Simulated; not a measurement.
```yaml
crystal:
  periodic: [false, false, false]
  atoms:
    - {symbol: Ta, position_ang: [0.544097, -0.139534, -1.418151]}
    - {symbol: N, position_ang: [0.376683, -0.031448, 0.480300]}
    - {symbol: Si, position_ang: [0.179352, -0.112401, 2.222195]}
    - {symbol: C, position_ang: [1.313686, -1.423167, 2.945763]}
    - {symbol: C, position_ang: [-1.611843, -0.496832, 2.639629]}
    - {symbol: C, position_ang: [0.659950, 1.599480, 2.849618]}
    - {symbol: H, position_ang: [2.366579, -1.220233, 2.688578]}
    - {symbol: H, position_ang: [1.234073, -1.460819, 4.045262]}
    - {symbol: H, position_ang: [1.058254, -2.422607, 2.556029]}
    - {symbol: H, position_ang: [-1.729301, -0.600092, 3.731709]}
    - {symbol: H, position_ang: [-2.283641, 0.302494, 2.291544]}
    - {symbol: H, position_ang: [-1.934466, -1.441094, 2.172298]}
    - {symbol: H, position_ang: [1.701813, 1.842721, 2.585285]}
    - {symbol: H, position_ang: [0.003316, 2.369940, 2.415737]}
    - {symbol: H, position_ang: [0.566139, 1.637884, 3.948108]}
    - {symbol: C, position_ang: [1.928039, 0.834349, -2.909419]}
    - {symbol: Si, position_ang: [2.261733, 2.218185, -1.734064]}
    - {symbol: H, position_ang: [2.774719, 0.148357, -3.087837]}
    - {symbol: H, position_ang: [1.404070, 1.082093, -3.848389]}
    - {symbol: H, position_ang: [1.734002, 3.543646, -2.173773]}
    - {symbol: H, position_ang: [1.448485, 1.836444, -0.487146]}
    - {symbol: H, position_ang: [3.672738, 2.317683, -1.259502]}
    - {symbol: C, position_ang: [-1.024628, 1.213712, -2.100833]}
    - {symbol: Si, position_ang: [-2.411502, 1.445126, -0.865779]}
    - {symbol: H, position_ang: [-0.691243, 2.213129, -2.449294]}
    - {symbol: H, position_ang: [-1.437590, 0.692420, -2.992392]}
    - {symbol: H, position_ang: [-2.899372, 0.127311, -0.349769]}
    - {symbol: H, position_ang: [-1.949182, 2.263334, 0.299540]}
    - {symbol: H, position_ang: [-3.600673, 2.152064, -1.453028]}
    - {symbol: C, position_ang: [0.252064, -2.172252, -2.083815]}
    - {symbol: Si, position_ang: [-1.008029, -3.151722, -1.098282]}
    - {symbol: H, position_ang: [-0.029298, -2.204278, -3.155166]}
    - {symbol: H, position_ang: [1.244194, -2.670963, -1.992666]}
    - {symbol: H, position_ang: [-0.676943, -3.112947, 0.362150]}
    - {symbol: H, position_ang: [-2.377979, -2.582207, -1.278658]}
    - {symbol: H, position_ang: [-1.058268, -4.597799, -1.495776]}
basis:
  gaussian: {orbitals: def2-TZVP, initial_orbitals: start.molden}
magnetization: {spin_polarized: true, initial_magnetization: 2}
hamiltonian: {xc: pbe0, dispersion: d4}
scf: {omitted_lower_state_checks: [starts]}
output: {orbitals: {seedname: orbitals}}
```

The file start.molden holds the orbitals of an earlier run on this structure, at another level or in another basis.

```sh
$ dft run in.yaml --threads 4 --pin off --events-out ev --progress --plain --max-ram 6963MiB
```

Problem. Does this run fit into the memory that it is given?

Solution. No. It has 549 basis functions, and the program plans for 10 GiB where 7 GiB are given.

The PBE0-D4/def2-TZVP single point behind this (36 atoms in its input) lasted 17 s of wall time on 4 threads of Arm Neoverse V1. The host was shared, so the time is rough. The program was a development build.
